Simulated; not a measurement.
The numbers below are computed, except where a source is named.
Q: Lr61+, configuration [Kr] 4d6. Level of theory: scalar-relativistic Kohn-Sham, PBEsol, spin-polarised, spherical densities, finite nucleus; open shells are filled with parallel spins first (spin-orbit coupling, left out, can overturn this in heavy ions); Fermi nuclear charge, rms radius 5.95 fm (estimated from 0.836 A^(1/3) + 0.57 fm) (a radial shooting solver on a logarithmic mesh with Libxc functionals). Some entries of the table are withheld. Estimate them.

orbital  occ.  eigenvalue (eV)  r(max) (bohr)  <r> (bohr)
1s up       1        -157209.8       0.006495     0.01143
1s down     1        -157209.6       0.006495     0.01143
2s up       1        -33580.18        0.04016     0.04790
2s down     1        -33573.44        0.04016     0.04790
2p up       3        -27332.17        0.03566     0.04631
2p down     3        -27326.03        0.03566     0.04631
3s up       1        -11269.54         0.1143      0.1231
3s down     1        -11265.59         0.1143      0.1230
3p up       3        -9562.413         0.1198      0.1294
3p down     3        -9558.096         0.1198      0.1294
3d up       5        -8367.197        0.09833      0.1182
3d down     5        -8361.068        0.09838      0.1182
4s up       1        -5187.446         0.2444      0.2487
4s down     1        -5171.561         0.2443      0.2487
4p up       3              (1)         0.2624      0.2659
4p down     3              (2)         0.2624      0.2660
4d up       5        -4097.999         0.2586      0.2649
4d down     1        -4082.273         0.2586      0.2650

A: 
(1) 4p up eigenvalue (eV): -4571.948
(2) 4p down eigenvalue (eV): -4556.359

The run behind this took 0.19 s of wall time on one thread (processor not recorded).
